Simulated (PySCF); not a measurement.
# Ho(III) with different ligands

Computed with PySCF 2.14.0, PBE0, def2-SVP on the ligands, density fitting, scalar-relativistic core potentials, no spin-orbit coupling, vacuum. The metal has lcecp-1-SVP with ECP56. Each complex is relaxed within the symmetry of a template of the same shape. Distances are means of the shortest metal–ligand contacts, charges and spins Mulliken's; removal energies are rigid, with the ligand's formal charge and no counterpoise, so too large; for an anion taken off a cation in vacuum most of it is the attraction of opposite charges, and multiply charged cations can part far more cheaply with an electron moved from ligand to metal. lcecp potentials hold a fixed number of 4f electrons in the core, out of states, spins and gaps. Ligands: NCS thiocyanate bound by N.

| complex | point group | M–first ligand (Å) | charge on M (e) | removal of one first-named ligand (eV) | strongest infrared band, degenerate modes summed (cm⁻¹) | unstable modes (below −25 cm⁻¹) |
| --- | --- | --- | --- | --- | --- | --- |
| [Ho(NCS)2]+ | C2v | 2.063 | 1.42 | 13.17 | 2006 | 0 |
| [Ho(CH3)2]+ | C2 | 2.249 | 1.24 | 15.89 | 477 | 0 |
| [Ho(OCH3)2]+ | C2v | 1.945 | 1.40 | 16.49 | – | 2 (soft) |
| [HoI2]+ | C2v | 2.716 | 1.08 | 12.79 | 221 | 0 |
| [Ho(BH4)2]+ | C2 | 2.132 | 0.93 | 13.98 | – | 1 |
| [Ho(SH)2]+ | nearly C2v | 2.464 | 1.08 | 14.61 | 397 | 0 |

Q: What does the calculation give for [HoF2]+?

A: point group: C2v, M–first ligand (Å): 1.919, charge on M (e): 1.65, removal of one first-named ligand (eV): 17.86, strongest infrared band, degenerate modes summed (cm⁻¹): 668, unstable modes (below −25 cm⁻¹): 0.
```xyz
3

Ho    0.0000    0.0000   -0.3233
F     1.5762    0.0000    0.7718
F    -1.5762    0.0000    0.7718
```

Members with unstable modes aren't minima as they stand: saddle points kept by symmetry or, where the modes are soft, flat surfaces and noise. Moved off a saddle point of the template and relaxed again: [Ho(CH3)2]+. One start shape was tried for each, so a minimum needn't be the lowest isomer.

Time and hardware: 28 timed runs behind this (inputs of 3 to 11 atoms) took 0.3 s to 1.9 min of wall time each (median 16 s), on 2 threads of various AMD EPYC, Arm Neoverse and Intel Xeon processors. The hosts were shared with other jobs.
